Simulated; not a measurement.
An input meant for Be(SMe)2 (C2H6BeS2) (charge 0, singlet).

```yaml
crystal:
  periodic: [false, false, false]
  atoms:
    - {symbol: Be, position_ang: [0.812091, 0.379416, 0.121877]}
    - {symbol: S, position_ang: [1.041272, 0.261594, 2.050257]}
    - {symbol: C, position_ang: [0.225502, -1.547644, 2.049794]}
    - {symbol: H, position_ang: [-0.667033, -1.732199, 1.700382]}
    - {symbol: H, position_ang: [0.462731, -1.661978, 3.096438]}
    - {symbol: H, position_ang: [1.158134, -2.314677, 1.718041]}
    - {symbol: S, position_ang: [0.914522, 0.796554, -1.960256]}
    - {symbol: C, position_ang: [-0.832034, 1.440960, -2.016164]}
    - {symbol: H, position_ang: [-1.522840, 1.002864, -1.597670]}
    - {symbol: H, position_ang: [-1.100816, 1.313574, -3.161821]}
    - {symbol: H, position_ang: [-0.794523, 2.367133, -1.802113]}
basis:
  gaussian: {orbitals: STO-3G}
magnetization: {spin_polarized: true, initial_magnetization: 0}
hamiltonian: {xc: {name: PBEsol}, dispersion: d3bj}
scf: {omitted_lower_state_checks: [starts]}
relax: {f_tol: 0.001, max_steps: 1}
```

```sh
$ dft run in.yaml --threads 2 --pin off --events-out ev --progress --plain --max-ram 4352MiB
```

**Question.** Predict how the program answers.

**Answer.** The SCF steps converged, but the relaxation ran out of steps. The relaxation is allowed too few steps for its threshold.
```
Functional definition: PBEsol
526 factors; integrals over basis functions are off by at most 2.0e-4 eV
mean field evaluation 1: about -23911.1059 eV, gradient 9.9e0 eV
mean field evaluation 2: about -23909.3856 eV, gradient 1.6e1 eV
mean field evaluation 4: about -23911.8560 eV, gradient 1.1e0 eV
mean field evaluation 8: about -23911.7742 eV, gradient 5.4e-2 eV
a density is far from that of the atoms, so the factors are made again for it
548 factors; integrals over basis functions are off by at most 2.8e-5 eV
mean field evaluation 16: about -23911.8664 eV, gradient 1.0e-1 eV
mean field -23911.77409216 eV, -878.7414899042 hartree, gradient 1.7e-5 eV, S^2 0.000000; 0 other end points of the search recorded, 0 dependent functions left out
reference -23911.77412153 eV, -878.7414909838 hartree; 27, 27 occupied and 12, 12 virtual orbitals, 548 factors
relax step   1: F+E_penalty+E_count = -23911.88070614 eV  Δ(F+E_penalty+E_count) = +0.000e0 eV  max|allowed force component| = 1.289e1 eV/Å  Δτ_max = 0.0000 Å  (42 SCF iters, accepted)
Error: geometry relaxation did not converge after 1 steps: max|allowed force component| = 1.29e1 eV/Å (threshold 1.0e-3). Raise `relax.max_steps` over both its present limit and 1, loosen `relax.f_tol`, or start from a geometry closer to equilibrium. Where this run's directory can be resumed (`checkpoint.write`), a resume goes on for up to `relax.max_steps` more
```

The run behind this (11 atoms in its input) lasted 2.2 s of wall time on 2 threads of Arm Neoverse V2. The host was shared, and the program was a development build.
